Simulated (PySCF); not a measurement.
Al(H)2(OH)(NH3) (AlH₆NO), SMILES N.[OH][AlH2] (of its parts, which are bonded in the computed structure), neutral, multiplicity 1. Atoms are numbered in the order given.

```xyz
9

Al     0.6695    -0.2692     0.0000
H      1.4877    -0.1613     1.3659
H      1.4877    -0.1613    -1.3659
O     -0.7890    -1.2122     0.0000
H     -0.8222    -2.1676     0.0000
N     -0.3907     1.4818     0.0000
H     -0.9920     1.4948    -0.8193
H      0.1747     2.3249     0.0000
H     -0.9920     1.4948     0.8193
```
Charge 0, spin multiplicity 1.

Geometry: B3LYP-D3(BJ)/def2-TZVP. A frequency run showed that this geometry is not a minimum.

The numbers are results of TDDFT-LC-ωPBE/def2-SVPD in PySCF 2.14.0, not measurements.

Vertical excitations. Isolated molecule, no solvent. State labels are in the subgroup Cs.

| state | symmetry | energy (eV) | λ (nm) | f | main pairs |
|---|---|---|---|---|---|
| S1 | A" | 6.68 | 186 | 0.015 | HOMO→LUMO+1 64 %, HOMO→LUMO 17 % |
| S2 | A" | 7.04 | 176 | 0.006 | HOMO→LUMO 59 %, HOMO→LUMO+2 13 %, HOMO→LUMO+1 11 % |
| S3 | A" | 7.86 | 158 | 0.001 | HOMO→LUMO+2 64 %, HOMO→LUMO 12 % |
| S4 | A' | 8.04 | 154 | 0.103 | HOMO−1→LUMO+1 67 % |
| S5 | A" | 8.13 | 153 | 0.152 | HOMO−2→LUMO+1 46 %, HOMO→LUMO+5 16 %, HOMO→LUMO+3 7 % |
| S6 | A' | 8.28 | 150 | 0.190 | HOMO−1→LUMO 74 % |
| S7 | A" | 8.66 | 143 | 0.154 | HOMO−2→LUMO 37 %, HOMO→LUMO+3 19 %, HOMO−2→LUMO+1 14 %, HOMO→LUMO+6 7 % |
| S8 | A" | 8.78 | 141 | 0.087 | HOMO→LUMO+3 53 %, HOMO−2→LUMO 18 % |
| S9 | A' | 9.19 | 135 | 0.156 | HOMO→LUMO+4 38 %, HOMO−1→LUMO+2 26 %, HOMO−1→LUMO 7 %, HOMO−1→LUMO+3 6 % |
| S10 | A' | 9.27 | 134 | 0.124 | HOMO→LUMO+4 37 %, HOMO→LUMO+7 24 %, HOMO−1→LUMO+2 16 % |
| T1 | A" | 6.15 | 202 | 0 | HOMO→LUMO+1 60 %, HOMO→LUMO 10 % |
| T2 | A" | 6.73 | 184 | 0 | HOMO→LUMO 43 %, HOMO→LUMO+2 22 %, HOMO→LUMO+1 8 % |
| T3 | A" | 7.25 | 171 | 0 | HOMO→LUMO+2 29 %, HOMO→LUMO 19 %, HOMO→LUMO+3 15 %, HOMO−2→LUMO+2 7 % |
| T4 | A' | 7.29 | 170 | 0 | HOMO−1→LUMO+1 54 % |
Triplets are in the Tamm–Dancoff approximation, which puts them higher than full response would, so one can lie above its singlet here.
